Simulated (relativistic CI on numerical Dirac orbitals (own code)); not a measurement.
Electric-dipole lines of Cf⁷⁵⁺

Calculated at this level of theory: Dirac-Coulomb-Breit CI, orbitals from a KLI potential per configuration, QED by a radiative potential, unscaled Slater integrals (own radial code, finite nucleus).

Configuration list (outside the closed core [Ne]): 3s2.3p6.3d5, 3s2.3p5.3d6, 3s2.3p4.3d7, 3s.3p6.3d6, 3p6.3d7, 3s.3p5.3d7, 3s2.3p6.3d4.4s, 3s2.3p6.3d4.4p, 3s2.3p4.3d6.4s, 3s2.3p6.3d4.4d, 3s2.3p5.3d5.4s, 3s2.3p4.3d6.4p, 3s2.3p6.3d4.4f, 3s2.3p5.3d5.4p, 3s.3p5.3d6.4s, 3s2.3p6.3d3.4s2, 3s.3p5.3d6.4p, 3s2.3p6.3d3.4s.4p, 3s.3p6.3d5.4s, 3s2.3p5.3d4.4s2. Levels of other configurations are missing.

```
λ vac (nm)                      Lower                       Upper   A (s⁻¹)        gf  Branching (%)
   0.65914   3s2.3p6.3d5 4G_11/2 [12]   3s2.3p5.3d6 2G°_9/2 [279]  2.26e+13  1.47e+00           37.7
   0.66222    3s2.3p6.3d5 2G_7/2 [20]   3s2.3p5.3d6 2F°_5/2 [281]  3.53e+13  1.39e+00           54.3
   0.66307   3s2.3p6.3d5 2I_13/2 [15]  3s2.3p5.3d6 2H°_11/2 [277]  4.42e+13  3.50e+00           63.5
   0.66597  3s2.3p5.3d6 2I°_13/2 [55]   3s2.3p4.3d7 4G_11/2 [347]  4.76e+13  3.80e+00           60.9
   0.66629  3s2.3p5.3d6 4I°_15/2 [52]   3s2.3p4.3d7 4H_13/2 [343]  5.60e+13  5.22e+00           70.7
   0.66661     3s2.3p6.3d5 6S_5/2 [2]   3s2.3p5.3d6 4D°_7/2 [250]  1.51e+13  8.06e-01           26.5
   0.66745    3s2.3p6.3d5 2H_11/2 [4]   3s2.3p5.3d6 2G°_9/2 [251]  3.92e+13  2.62e+00           63.4
   0.66813   3s2.3p6.3d5 2H_11/2 [39]  3s2.3p5.3d6 2H°_11/2 [306]  4.09e+13  3.28e+00           75.8
   0.66818   3s2.3p6.3d5 2H_11/2 [39]   3s2.3p5.3d6 2G°_9/2 [305]  3.72e+13  2.49e+00           69.8
   0.66848  3s2.3p5.3d6 2H°_11/2 [65]    3s2.3p4.3d7 2G_9/2 [355]  5.37e+13  3.60e+00           68.9
   0.67110     3s2.3p6.3d5 2G_9/2 [6]   3s2.3p5.3d6 2G°_9/2 [251]  1.72e+13  1.16e+00           27.8
   0.67184     3s2.3p6.3d5 2F_7/2 [8]   3s2.3p5.3d6 2D°_5/2 [253]  3.48e+13  1.41e+00           57.3
   0.67199     3s2.3p6.3d5 4G_7/2 [3]   3s2.3p5.3d6 4D°_7/2 [250]  1.75e+13  9.45e-01           30.7
   0.67452    3s2.3p6.3d5 2H_9/2 [19]   3s2.3p5.3d6 2H°_9/2 [274]  1.96e+13  1.34e+00           54.0
   0.67570     3s2.3p6.3d5 2G_9/2 [6]   3s2.3p5.3d6 4D°_7/2 [250]  1.62e+13  8.87e-01           28.5
   0.67860   3s2.3p6.3d5 4G_11/2 [12]  3s2.3p5.3d6 2H°_11/2 [265]  1.26e+13  1.05e+00           45.3
   0.67923   3s2.3p6.3d5 2I_13/2 [15]  3s2.3p5.3d6 2I°_13/2 [267]  2.16e+13  2.09e+00           79.4
   0.68140   3s2.3p6.3d5 4G_11/2 [12]   3s2.3p5.3d6 4F°_9/2 [262]  1.30e+13  9.05e-01           45.8
   0.71483  3s2.3p5.3d6 4H°_13/2 [48]    3s.3p6.3d6 4G_11/2 [318]  2.91e+13  2.67e+00           52.8
   0.71527  3s2.3p5.3d6 4G°_11/2 [28]     3s.3p6.3d6 4F_9/2 [286]  3.97e+13  3.05e+00           62.5
   0.71665  3s2.3p5.3d6 6F°_11/2 [46]     3s.3p6.3d6 6D_9/2 [316]  3.67e+13  2.83e+00           62.6
    1.5429     3s2.3p6.3d5 2F_7/2 [8]    3s2.3p5.3d6 2F°_5/2 [88]  3.33e+12  7.13e-01           50.5
    1.5451     3s2.3p6.3d5 6S_5/2 [2]    3s2.3p5.3d6 4D°_3/2 [76]  3.83e+12  5.49e-01           68.9
    1.5468    3s2.3p6.3d5 2H_11/2 [4]    3s2.3p5.3d6 2G°_9/2 [82]  4.15e+12  1.49e+00           64.1
    1.5470     3s2.3p6.3d5 4G_7/2 [3]    3s2.3p5.3d6 2D°_5/2 [81]  5.09e+12  1.10e+00           78.1
    1.5512     3s2.3p6.3d5 2G_9/2 [6]    3s2.3p5.3d6 2F°_7/2 [83]  5.83e+12  1.68e+00           90.7
    1.5519   3s2.3p6.3d5 4G_11/2 [12]   3s2.3p5.3d6 2H°_9/2 [121]  4.15e+12  1.50e+00           68.7
    1.5560     3s2.3p6.3d5 2D_5/2 [7]    3s2.3p5.3d6 2D°_3/2 [85]  4.54e+12  6.59e-01           72.7
    1.5582   3s2.3p6.3d5 2I_13/2 [15]  3s2.3p5.3d6 2H°_11/2 [124]  5.72e+12  2.50e+00           87.0
    1.5596     3s2.3p6.3d5 2D_5/2 [1]    3s2.3p5.3d6 2P°_3/2 [37]  5.43e+12  7.93e-01           98.7
    1.5597    3s2.3p6.3d5 4G_9/2 [14]   3s2.3p5.3d6 2F°_7/2 [120]  4.15e+12  1.21e+00           71.6
    1.5625     3s2.3p6.3d5 2D_5/2 [1]    3s2.3p5.3d6 2D°_5/2 [36]  6.30e+12  1.38e+00           98.8
    1.5665     3s2.3p6.3d5 2G_9/2 [6]    3s2.3p5.3d6 2G°_9/2 [82]  1.74e+12  6.39e-01           26.8
    1.5799     3s2.3p6.3d5 6S_5/2 [2]    3s2.3p5.3d6 2F°_5/2 [67]  2.03e+12  4.56e-01           81.7
    1.5827     3s2.3p6.3d5 4G_7/2 [3]    3s2.3p5.3d6 2F°_7/2 [75]  1.57e+12  4.70e-01           53.3
    1.5838   3s2.3p5.3d6 2D°_5/2 [36]    3s2.3p4.3d7 2D_5/2 [163]  9.60e+12  2.17e+00           77.6
    1.5852    3s2.3p6.3d5 2H_11/2 [4]    3s2.3p5.3d6 2G°_9/2 [74]  1.51e+12  5.70e-01           33.1
    1.5854    3s2.3p6.3d5 2H_11/2 [4]   3s2.3p5.3d6 2H°_11/2 [73]  4.85e+12  2.19e+00           95.4
    1.5886  3s2.3p5.3d6 4G°_11/2 [28]   3s2.3p4.3d7 4G_11/2 [143]  3.79e+12  1.72e+00           82.7
    1.6060     3s2.3p6.3d5 2G_9/2 [6]    3s2.3p5.3d6 2G°_9/2 [74]  2.57e+12  9.92e-01           56.2
    1.6083     3s2.3p6.3d5 4G_7/2 [3]    3s2.3p5.3d6 4D°_7/2 [68]  1.75e+12  5.43e-01           82.4
    1.6147     3s2.3p6.3d5 2F_7/2 [8]    3s2.3p5.3d6 2G°_7/2 [77]  2.79e+12  8.72e-01           80.7
    1.6231     3s2.3p6.3d5 2D_5/2 [1]    3s2.3p5.3d6 4D°_7/2 [33]  1.85e+12  5.84e-01           96.6
    1.6344   3s2.3p6.3d5 4G_11/2 [12]  3s2.3p5.3d6 4G°_11/2 [106]  2.51e+12  1.21e+00           89.5
    1.6373   3s2.3p6.3d5 2I_13/2 [15]  3s2.3p5.3d6 2I°_13/2 [109]  2.74e+12  1.54e+00           92.5
```

Terms are leading LS components. Brackets give the number of a level in order of energy, since labels repeat. The list gives strong lines, with weight on those to low levels, without lines whose two gauges differ by over a factor of 2.5, among the lowest 400 of 9879 levels, so that lines to higher ones, which can be the strongest, are missing. Levels whose partners in the same complex of configurations lie outside the list can be far off, and so can their lines. Rates are taken at the computed energies, electric ones in the length gauge.

At this charge energies of transitions that change n are usually good to better than 1 %, and those within a shell (Δn = 0) to a few per cent.

LS names give the leading component of a level, which can be under half, so a name can repeat, a term be missing and a line seem to break the LS rules.

Cost: the run behind this needed 15 s (wall time) on one thread (processor not recorded).
